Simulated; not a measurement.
A nudged elastic band was laid between two geometries of H2O2Zn + H3P (9 atoms, charge 0, multiplicity 1).

The calculation used RKS PBE-D4/def2-SVP.

| Property | Result |
| --- | --- |
| movable images | 7 |
| climbing image | yes |
| spring | 5.0 eV/Å² |
| optimiser | quadratic models (default) |
| start path | through a guess of the saddle point |
| force threshold | 0.03 eV/Å |
| iteration limit | 60 |
| end points | relaxed |

Initial state:

```xyz
9
Properties=species:S:1:pos:R:3
Zn -0.163 -0.034 0.170
O -0.491 0.382 1.884
H -0.975 -0.330 2.344
O 0.191 -0.129 -1.583
H 0.605 -0.985 -1.801
P 2.935 -0.871 1.036
H 2.230 -2.105 0.784
H 2.430 -0.280 -0.183
H 1.839 -0.339 1.817
```

Final state:

```xyz
9
Properties=species:S:1:pos:R:3
Zn 1.133 -0.528 0.370
O -0.273 0.362 1.820
H -0.839 0.231 0.989
O -0.524 -0.529 -0.471
H -0.585 -0.399 -1.432
P 3.350 -0.884 0.833
H 3.249 -2.251 0.373
H 3.730 -0.435 -0.488
H -0.641 -0.261 2.475
```

Problem. What changes between the two ends?

Solution. Bonds broken: P6–H9. Bonds formed: Zn1–P6, O2–H9. H2O2Zn + H3P becomes H5O2PZn.

Problem. Give the energies along the band, and the barrier.

Solution. The run converged. The highest image is number 2 of 0 to 8, 0.43 eV above the first end and 1.29 eV above the last; the last end lies 0.86 eV below the first. Beside the main top the profile has a ripple of under 15 meV (maxima at images 2, 7), which may be a very shallow well or noise. A vibrational analysis at the climbing image gives one clearly imaginary mode, 898i cm⁻¹: a first-order saddle point. The orbitals stay closed-shell, which can raise the energy where a bond breaks towards radicals; this wasn't checked here.

| image | path coordinate (Å) | energy (eV) | P6–H9 (Å) | Zn1–P6 (Å) | O2–H9 (Å) |
| --- | --- | --- | --- | --- | --- |
| 0 | 0.00 | 0.00 | 1.45 | 3.32 | 2.44 |
| 1 | 2.16 | 0.04 | 1.45 | 3.60 | 3.10 |
| 2 | 4.33 | 0.43 | 1.70 | 2.73 | 1.33 |
| 3 | 5.31 | -0.36 | 2.30 | 2.36 | 1.00 |
| 4 | 6.29 | -0.59 | 2.84 | 2.31 | 0.98 |
| 5 | 7.27 | -0.69 | 3.43 | 2.30 | 0.98 |
| 6 | 8.25 | -0.84 | 4.01 | 2.29 | 0.98 |
| 7 | 9.24 | -0.83 | 4.68 | 2.29 | 0.98 |
| 8 | 10.22 | -0.86 | 4.36 | 2.29 | 0.98 |

Problem. What is the geometry of the highest image?

Solution. 
```xyz
9
Properties=species:S:1:pos:R:3:forces:R:3
Zn 0.314 -0.261 0.075 0.00 0.00 0.00
O 0.022 0.323 1.885 0.00 0.00 0.00
H -0.667 -0.160 2.387 0.00 0.00 0.00
O -0.262 -0.431 -1.620 0.00 0.00 0.00
H 0.435 -0.832 -2.172 0.00 0.00 0.00
P 2.645 -0.953 1.311 0.00 0.00 0.00
H 2.086 -2.019 0.507 0.00 0.00 0.00
H 2.815 -0.082 0.167 0.00 0.00 0.00
H 1.212 -0.277 1.930 0.00 0.00 0.00
```

The run took 5.2 min on 2 threads of Arm Neoverse V1, on a shared host, peak memory 0.15 GiB.
